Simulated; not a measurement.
```yaml
crystal:
  periodic: [false, false, false]
  atoms:
    - {symbol: N, position_ang: [-1.934746, 0.800228, 0.150604]}
    - {symbol: B, position_ang: [1.203345, 0.942267, 0.036280]}
    - {symbol: B, position_ang: [0.903345, 0.942267, 0.036280]}
    - {symbol: B, position_ang: [-0.233340, -1.405658, -0.103504]}
    - {symbol: B, position_ang: [1.299075, -1.192188, -0.154143]}
    - {symbol: B, position_ang: [-0.670575, 1.240450, 0.130170]}
    - {symbol: B, position_ang: [-1.512578, -0.465140, 0.029418]}
basis:
  gaussian: {orbitals: def2-mTZVP}
magnetization: {spin_polarized: true, initial_magnetization: 1}
hamiltonian: {xc: {name: B3LYP}}
scf: {omitted_lower_state_checks: [starts]}
output: {forces: true}
```

```sh
$ dft run in.yaml --threads 4 --pin off --events-out ev --progress --plain --max-ram 4787MiB
```

It prints (some lines left out):

```
Functional definition: B3LYP
1182 factors; their error is unknown
mean field evaluation 1: about -5182.7036 eV, gradient 7.3e1 eV
mean field evaluation 2: about -4987.4280 eV, gradient 1.6e2 eV
mean field evaluation 4: about -5177.9772 eV, gradient 6.3e1 eV
mean field evaluation 8: about -5212.3390 eV, gradient 5.7e0 eV
mean field evaluation 16: about -5212.6129 eV, gradient 1.4e-1 eV
mean field evaluation 32: about -5213.0737 eV, gradient 6.9e-1 eV
a density is far from that of the atoms, so the factors are made again for it
1247 factors; integrals over basis functions are off by at most 1.5e-3 eV
mean field -5213.09595310 eV, -191.5777427132 hartree, gradient 2.1e-5 eV, S^2 1.713559; 0 other end points of the search recorded, 0 dependent functions left out
reference -5213.09619265 eV, -191.5777515165 hartree; 19, 18 occupied and 114, 115 virtual orbitals, 1247 factors
Total energy: -5213.09619265 eV, -191.5777515165 hartree
Atom 0 at    -1.934746     0.800228     0.150604 Å, force     0.009744    -0.313809     0.031668 eV/Å
Atom 1 at     1.203345     0.942267     0.036280 Å, force  2396.452475    -7.819796    -0.451993 eV/Å
Atom 2 at     0.903345     0.942267     0.036280 Å, force -2391.925056     7.754745     0.223543 eV/Å
Atom 3 at    -0.233340    -1.405658    -0.103504 Å, force    -1.401498    -0.924939    -0.002955 eV/Å
Atom 4 at     1.299075    -1.192188    -0.154143 Å, force     0.302905     1.441962     0.128235 eV/Å
Atom 5 at    -0.670575     1.240450     0.130170 Å, force    -4.193219    -0.202153     0.100445 eV/Å
Atom 6 at    -1.512578    -0.465140     0.029418 Å, force     0.754649     0.063990    -0.028943 eV/Å
Dipole moment:    -0.182926    -0.148948     0.002276 e Å
Checks for a lower state left out: starts
```

In this input one atom was put on top of another. Self-consistency was reached. The result belongs to that input, not to the species as meant.

B3LYP takes the VWN-RPA correlation. The charge 0 doublet is spin-contaminated (final ⟨S²⟩ up to 1.71, 0.75 for a pure state).

Time and hardware: the calculation behind this (7 atoms in its input) took 7.5 s of wall time on 4 threads of Arm Neoverse V1. The host was shared with other jobs. The program was a development build.
